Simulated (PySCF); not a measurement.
Match the calculated data to a structure.

All candidates are C5H15PSi.

* 1H NMR: chemical shifts (computed TMS as zero) by class: 4.51 (2 H), 1.07 (9 H), 0.96 (2 H), 0.92 (2 H) ppm [GIAO PBE0/pcSseg-1]
* 13C NMR: chemical shifts (computed TMS as zero) by class: 34.3 (3 C), 33.4 (1 C), 31.8 (1 C) ppm [GIAO PBE0/pcSseg-1]
* Rotational structure: rotational constants A, B, C: 3.460, 0.748, 0.722 GHz [GFN2-xTB]
* Dipole: 1.38 D [PBE0/pcSseg-1]
* NMR, other nuclei: isotropic shieldings of nuclei other than C and H, by class: 406 (1 Si), 626 (1 P) ppm [GIAO PBE0/pcSseg-1]

The electronic properties come from PySCF, for the isolated species, density fitting. Levels stand in brackets. Geometry: GFN2-xTB, one conformer, isolated molecule. NMR classes are plain means over equivalent atoms (diastereotopic ones count apart unless rotation or inversion swaps them), as if these changed places fast.

Question: Which candidate is it?
A. `C[SiH2]P(C)C(C)C`
B. `CCCP(C)C[SiH3]`
C. `CC(C)(C)C[SiH2]P`
D. `CC(C)P(C)C[SiH3]`

Answer: C. It is `CC(C)(C)C[SiH2]P`. Numbering: `[CH3:1][C:2]([CH3:3])([CH3:4])[CH2:5][SiH2:6][PH2:7]`. 5 carbons fall into 3 classes; from least to most shielded: methyl carbon [C1/C3/C4] (34.3 ppm, 3 C, up to 5.0 ppm apart in this geometry), sp3 carbon bound to silicon [C5] (33.4 ppm), quaternary sp3 carbon [C2] (31.8 ppm). Hydrogen classes from least to most shielded: 2 H on an SiH2 silicon, Si6 (4.51 ppm), 9 H on 3 methyl carbons, C1/C3/C4 (1.07 ppm), 2 H on an sp3 carbon bound to silicon, C5 (0.96 ppm), 2 H on a three-coordinate phosphorus, P7 (0.92 ppm). The other shieldings belong to: 406 ppm, SiH2 silicon [Si6]; 626 ppm, three-coordinate phosphorus [P7]. By its constants the optimised geometry is an asymmetric top.

The others, at the same levels:
- `CCCP(C)C[SiH3]` fails: it has 5 carbon classes against 3; its computed 13C shifts are 46.4 (1 C), 23.9 (1 C), 19.2 (1 C), 17.5 (1 C), 13.9 (1 C) ppm, 1H shifts are 3.92 (3 H), 1.35 (2 H), 1.26 (2 H), 1.11 (3 H), 1.02 (3 H), 0.60 (2 H) ppm and rotational constant A is 4.495 GHz (against 3.460 GHz).
- `C[SiH2]P(C)C(C)C` fails: it has 4 carbon classes against 3; its computed 13C shifts are 34.6 (1 C), 24.0 (2 C), 7.9 (1 C), -9.5 (1 C) ppm, 1H shifts are 4.25 (2 H), 1.65 (1 H), 1.17 (6 H), 1.10 (3 H), 0.17 (3 H) ppm and rotational constant A is 2.816 GHz (against 3.460 GHz).
- `CC(C)P(C)C[SiH3]` fails: it has 4 carbon classes against 3; its computed 13C shifts are 42.5 (1 C), 21.5 (2 C), 16.1 (1 C), 11.1 (1 C) ppm, 1H shifts are 3.94 (3 H), 1.11 (6 H), 1.06 (3 H), 0.99 (1 H), 0.67 (2 H) ppm and rotational constant A is 3.155 GHz (against 3.460 GHz).

Each candidate is one conformer, not necessarily the lowest. Dipoles, sizes and rotational constants follow the conformer. The torsions of the flexible species, by atom-mapped SMILES:
- `[CH3:1][C:2]([CH3:3])([CH3:4])[CH2:5][SiH2:6][PH2:7]`: C1–C2–C5–Si6 -61°, C2–C5–Si6–P7 178°, H–P7–Si6–C5 77°, H–P7–Si6–C5 170°
- `[CH3:1][CH2:2][CH2:3][P:4]([CH3:5])[CH2:6][SiH3:7]`: C1–C2–C3–P4 174°, C2–C3–P4–C5 76°, C3–P4–C6–Si7 -176°
- `[CH3:1][SiH2:2][P:3]([CH3:4])[CH:5]([CH3:6])[CH3:7]`: C1–Si2–P3–C4 61°, Si2–P3–C5–C6 -170°
- `[CH3:1][CH:2]([CH3:3])[P:4]([CH3:5])[CH2:6][SiH3:7]`: C1–C2–P4–C5 -63°, C2–P4–C6–Si7 176°

Time and hardware: 4 timed runs behind this (PBE0/pcSseg-1 NMR shielding; inputs of 22 atoms) took 24 to 48 s of wall time each, on one thread of AMD EPYC 9R45 or Arm Neoverse V1. The hosts were shared with other jobs.
